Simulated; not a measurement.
The numbers below are computed, except where a source is named.
All-electron atom: Rg in [Rn] 5f14 6d10 7s1 (a chosen configuration; the ground configuration is not known). Level of theory: Dirac Kohn-Sham, LDA (Slater exchange, Perdew-Wang correlation), spin-unpolarised, spherical densities, finite nucleus; Fermi nuclear charge, rms radius 6.05 fm (estimated from 0.836 A^(1/3) + 0.57 fm) (a radial shooting solver on a logarithmic mesh with Libxc functionals).

Spin-orbit splittings of the eigenvalues, e(l+1/2) - e(l-1/2), with zeta = 2 splitting/(2l+1) and mean radii in bohr:

| shell | occ. | splitting (eV) | zeta (eV) | <r> j=l-1/2 | <r> j=l+1/2 |
|---|---|---|---|---|---|
| 2p | 6 | 10290 | 6858 | 0.03188 | 0.04509 |
| 3p | 6 | 2481 | 1654 | 0.1004 | 0.1239 |
| 3d | 10 | 429.4 | 171.7 | 0.1056 | 0.1121 |
| 4p | 6 | 703.9 | 469.3 | 0.2285 | 0.2717 |
| 4d | 10 | 114.9 | 45.95 | 0.2631 | 0.2747 |
| 4f | 14 | 33.67 | 9.619 | 0.2540 | 0.2594 |
| 5p | 6 | 200.7 | 133.8 | 0.4695 | 0.5553 |
| 5d | 10 | 28.56 | 11.42 | 0.5888 | 0.6148 |
| 5f | 14 | 5.838 | 1.668 | 0.7235 | 0.7414 |
| 6p | 6 | 40.18 | 26.79 | 1.022 | 1.266 |
| 6d | 10 | 2.749 | 1.099 | 1.760 | 1.943 |

The run behind this needed 0.2 s of wall time on one thread of Arm Neoverse V2. The host was shared with other jobs, which can slow a run.
